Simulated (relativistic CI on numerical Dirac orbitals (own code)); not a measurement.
**Electric-dipole transitions in Fr²⁰⁺**

Method of calculation: Dirac-Coulomb-Breit CI, orbitals from a KLI potential per configuration, model QED, unscaled Slater integrals (own radial code, finite nucleus).

Configurations in the expansion (outside the closed core [Kr] 4d10): 4f14.5s2.5p5, 4f14.5s.5p6, 4f14.5s2.5p4.5d, 4f14.5s.5p5.5d, 4f14.5s2.5p4.5f, 4f13.5s2.5p6, 4f14.5s.5p5.5f, 4f14.5s2.5p4.5g, 4f14.5s2.5p4.6s, 4f14.5p6.5d, 4f14.5s.5p4.5d2, 4f14.5s.5p5.5g, 4f14.5p5.5d2, 4f14.5p4.5d3, 4f14.5p4.5d2.5f, 4f13.5p6.5d2. Double excitations out of closed p, d and f shells are left out; levels of such configurations are missing from the list, as are those of other unlisted configurations, and high levels can miss mixing partners. These lack a partner that the ground configuration has and come out too high: 4f14.5s2.5p4.5g, 4f14.5s2.5p4.6s.

| λ vac (nm) | Lower | Upper | A (s⁻¹) | E lower (eV) | E upper (eV) |
| --- | --- | --- | --- | --- | --- |
| 6.5233 | 4f14.5s2.5p5 2P°_3/2 [1] | 4f14.5s2.5p4.6s 2P_3/2 [42] | 7.47e+11 | 0.000 | 190.063 |
| 8.9544 | 4f14.5s2.5p5 2P°_3/2 [1] | 4f14.5s2.5p4.5d 2D_5/2 [26] | 1.12e+12 | 0.000 | 138.461 |
| 8.9718 | 4f14.5s2.5p5 2P°_3/2 [1] | 4f14.5s2.5p4.5d 2P_3/2 [25] | 1.07e+12 | 0.000 | 138.193 |
| 9.0119 | 4f14.5s2.5p5 2P°_3/2 [1] | 4f14.5s2.5p4.5d 2S_1/2 [24] | 1.36e+12 | 0.000 | 137.578 |
| 9.0458 | 4f14.5s2.5p5 2P°_1/2 [2] | 4f14.5s2.5p4.5d 2D_3/2 [32] | 1.00e+12 | 43.362 | 180.424 |
| 10.183 | 4f14.5s2.5p4.5d 4D_3/2 [3] | 4f14.5s2.5p4.5f 2D°_3/2 [57] | 4.05e+11 | 81.804 | 203.557 |
| 10.241 | 4f14.5s2.5p4.5d 4D_3/2 [3] | 4f14.5s2.5p4.5f 2F°_5/2 [56] | 2.77e+11 | 81.804 | 202.871 |
| 10.579 | 4f14.5s2.5p4.5d 2D_3/2 [7] | 4f14.5s2.5p4.5f 2F°_5/2 [59] | 3.35e+11 | 89.214 | 206.416 |
| 10.771 | 4f14.5s2.5p4.5d 2G_7/2 [18] | 4f14.5s2.5p4.5f 2H°_9/2 [78] | 4.38e+11 | 128.193 | 243.298 |
| 10.797 | 4f14.5s2.5p4.5d 4F_7/2 [6] | 4f14.5s2.5p4.5f 2G°_9/2 [49] | 4.04e+11 | 84.479 | 199.314 |
| 11.089 | 4f14.5s2.5p4.5d 2F_7/2 [9] | 4f14.5s2.5p4.5f 2G°_9/2 [53] | 4.20e+11 | 89.748 | 201.561 |
| 11.177 | 4f14.5s2.5p4.5d 2D_5/2 [11] | 4f14.5s2.5p4.5f 2F°_7/2 [60] | 4.53e+11 | 97.665 | 208.589 |
| 11.242 | 4f14.5s2.5p4.5d 4D_7/2 [19] | 4f14.5s2.5p4.5f 4G°_9/2 [74] | 4.80e+11 | 131.658 | 241.943 |
| 11.362 | 4f14.5s2.5p4.5d 4F_9/2 [10] | 4f14.5s2.5p4.5f 4G°_11/2 [50] | 4.40e+11 | 90.367 | 199.491 |
| 11.366 | 4f14.5s2.5p4.5d 2G_9/2 [22] | 4f14.5s2.5p4.5f 2H°_11/2 [79] | 4.31e+11 | 135.159 | 244.246 |
| 11.404 | 4f14.5s2.5p5 2P°_1/2 [2] | 4f14.5s2.5p4.5d 2P_1/2 [29] | 9.06e+11 | 43.362 | 152.083 |
| 11.880 | 4f14.5s2.5p5 2P°_1/2 [2] | 4f14.5s2.5p4.5d 2D_3/2 [28] | 4.39e+11 | 43.362 | 147.727 |
| 12.049 | 4f14.5s2.5p4.5d 2D_5/2 [13] | 4f14.5s2.5p4.5f 2F°_7/2 [58] | 2.79e+11 | 102.226 | 205.127 |
| 12.128 | 4f14.5s2.5p5 2P°_3/2 [1] | 4f14.5s2.5p4.5d 2D_5/2 [13] | 3.47e+11 | 0.000 | 102.226 |
| 12.329 | 4f14.5s2.5p5 2P°_3/2 [1] | 4f14.5s2.5p4.5d 2D_3/2 [12] | 2.57e+11 | 0.000 | 100.566 |

Terms are leading LS components. Brackets give the number of a level in order of energy, since labels repeat. The list gives strong lines, with weight on those to low levels, without lines whose two gauges differ by over a factor of 2.5, among the lowest 200 of 1912 levels, so that lines to higher ones, which can be the strongest, are missing. Levels whose partners in the same complex of configurations lie outside the list can be far off, and so can their lines. Rates are taken at the computed energies, electric ones in the length gauge.

At this charge energies of transitions that change n are usually good to better than 1 %, and those within a shell (Δn = 0) to a few per cent.

**Question.** From the table, what is the radiative lifetime of 4f14.5s2.5p4.6s 2P_3/2?

**Answer.** The listed rates from this level add up to about 7.47e+11 s⁻¹, 100 % of its decay; with all channels τ = 1.34e-12 s.

LS names give the leading component of a level, which can be under half, so a name can repeat, a term be missing and a line seem to break the LS rules.

Timing: the calculation behind this took 3.6 s of wall time on one thread of Intel Xeon Platinum 8259CL (Skylake/Cascade Lake). The host was shared with other jobs, which can slow a run.
